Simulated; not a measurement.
A set of 12 reactions (atomization), with CCSD(T)/CBS values in kJ/mol:

```tsv
reaction	ΔE
`CCSBCl` → B• + 2 C• + Cl• + 6 H• + S•	4088.0
`N[Si]1(O)CO1` → C• + 5 H• + N• + 2 O• + Si•	3908.7
`C1[CH2][GaH][CH2]1` → 3 C• + Ga• + 7 H•	3957.4
`CB[SiH2]OC` → B• + 2 C• + 9 H• + O• + Si•	5075.3
`Cc1ccccc1C(=O)O` → 8 C• + 8 H• + 2 O•	8554.5
`C[SiH]1N=C[Se]1` → 2 C• + 5 H• + N• + Se• + Si•	3741.9
`C=[C]([GeH3])[InH2]` → 2 C• + Ge• + 7 H• + In•	3371.8
`[NH2][Sn]([Cl])[Cl]`• → 2 Cl• + 2 H• + N• + Sn•	1696.8
`[SiH3][O][GaH][SiH3]` → Ga• + 7 H• + O• + 2 Si•	3294.8
`N[SiH](O)N[SiH3]` → 8 H• + 2 N• + O• + 2 Si•	4559.4
`[NH2][GaH][CH2][SiH3]` → C• + Ga• + 8 H• + N• + Si•	3827.7
`C=CO[SiH2]Br` → Br• + 2 C• + 5 H• + O• + Si•	3779.4
```

Computed with an electronic-structure code on PBE0-D4/def2-TZVP structures; ΔE is electronic, products minus reactants. CBS: MP2 limit from def2 TZ/QZ plus the TZ coupled-cluster correction, frozen cores. This one scheme is used for every species, atoms too. For atomizations the MP2-based limit and the directly extrapolated one differ by several kJ/mol either way, and by 10 to 25 for some Ge, Se and Sn compounds, so smaller differences from it don't rank the levels. Functionals use def2-TZVPP. B3LYP here is the variant with VWN-RPA as its local correlation; programs differ in this. No spin–orbit coupling; open shells (•) take unrestricted orbitals. Spin–orbit coupling would lower the free atoms: a little for B, C, Cl, O, S, Si; clearly for Br, Ga, Ge, Se; strongly for In, Sn. Elements past krypton have def2 core potentials. For Br, Ga, Ge, In, Se, Sn outer-core shells are correlated without core-valence functions, so the limit isn't a true one: a few kJ/mol of doubt a bond, and 10 to 20 or more in all where bonds break to atoms. Scalar relativity is left out up to krypton. Each species was taken in one conformer, which may not be the lowest.

(1) Give the mean, mean absolute and largest difference (level minus CCSD(T)/CBS, kJ/mol) for: BLYP-D4, B3LYP-D4, BHLYP-D4, CAM-B3LYP-D4, B2PLYP, revPBE, PBE0, BHLYP, HF/def2-SVP, MP2/def2-SVP, SCS-MP2/def2-TZVPP, CCSD(T)/def2-TZVPP, HF/CBS(def2), MP2/CBS(def2). (Estimate.)

The largest T1 diagnostic in the set is 0.016, for `[NH2][Sn]([Cl])[Cl]`• (customary mark 0.045).

CCSD(T)/CBS is a level of theory with its own doubt, and the functionals carry their triple-zeta basis error, so these figures describe this set and don't rank the functionals.

Results:

(1) Computed: 
| level | mean | mean absolute | largest |
| --- | --- | --- | --- |
| BLYP-D4 | -19.6 | 33.3 | -69.2 |
| B3LYP-D4 | -10.4 | 19.7 | -35.8 |
| BHLYP-D4 | -121.7 | 121.7 | -282.2 |
| CAM-B3LYP-D4 | 8.0 | 15.5 | 61.7 |
| B2PLYP | -52.8 | 52.8 | -68.4 |
| revPBE | -109.8 | 109.8 | -190.2 |
| PBE0 | -24.6 | 48.1 | 113.2 |
| BHLYP | -155.2 | 155.2 | -340.0 |
| HF/def2-SVP | -1141.0 | 1141.0 | -2199.5 |
| MP2/def2-SVP | -205.8 | 205.8 | -374.0 |
| SCS-MP2/def2-TZVPP | -64.0 | 64.0 | -80.5 |
| CCSD(T)/def2-TZVPP | -109.7 | 109.7 | -208.9 |
| HF/CBS(def2) | -1139.3 | 1139.3 | -2340.6 |
| MP2/CBS(def2) | 63.1 | 64.9 | 273.0 |

Wall times of runs on species here (6 to 18 atoms): BLYP-D4/def2-TZVPP single point (12 runs), 0.85 to 3.8 s each on 2 to 4 threads, plus one NVIDIA H100 GPU for one of the runs; BHLYP-D4/def2-TZVPP single point (12 runs), 1.4 to 6 s each on 2 to 4 threads, plus one NVIDIA H100 GPU for one of the runs; CAM-B3LYP-D4/def2-TZVPP single point (12 runs), 1.6 to 5.5 s each on 2 to 4 threads, plus one NVIDIA H100 GPU for one of the runs; CCSD(T)/def2-SVP single point (12 runs), 2.8 to 10 s each on 2 to 4 threads, plus one NVIDIA H100 GPU for one of the runs; PBE0-D4/def2-TZVP relaxation (12 runs), 15 s to 2.2 min each on 2 to 4 threads, plus one NVIDIA H100 GPU for one of the runs; CCSD(T)/def2-TZVPP single point (12 runs), 37 s to 5.6 min each on 2 to 4 threads, plus one NVIDIA H100 GPU for one of the runs. They ran on various AMD EPYC, Arm Neoverse and Intel Xeon processors. The hosts and some GPUs were shared with other jobs. The program was a development build.
